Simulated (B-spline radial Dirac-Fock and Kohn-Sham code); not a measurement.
**Auger decay of the L3 hole in No⁵⁺**

System: nobelium as No⁵⁺, [Rn] 5f11.

These are calculated numbers from an atomic code on a B-spline grid; the model is independent-particle rates on relativistic LDA orbitals of the hole state (multipoles up to L = 3, Coulomb Auger matrix elements, transition energies from Dirac-Fock). Kinetic energies are configuration averages from the vacuum level; the two-hole energies are estimated from single-hole states.

```
transition  kinetic energy (eV)  width (meV)  share (%)
   L3-M1M3               8281.5          167        3.2
   L3-M2M3               8711.8          287        5.5
   L3-M3M3              10245.3          296        5.7
   L3-M3M4              10918.8          340        6.6
   L3-M3M5              11212.6          406        7.8
   L3-M4M5              11873.6          881       17.0
   L3-M5M5              12164.3          536       10.4
   L3-M4N5              15608.2          150        2.9
   L3-M5N4              15818.3          181        3.5
   L3-M5N5              15895.6          210        4.1
```

The listed channels hold 67 % of the non-radiative rate. Summed by principal shells, of 5.17 eV in all: LMM 61.1 %, LMN 27.9 %, LMO 6.1 %, LNN 2.9 %, LNO 1.3 %, LMP 0.5 %.
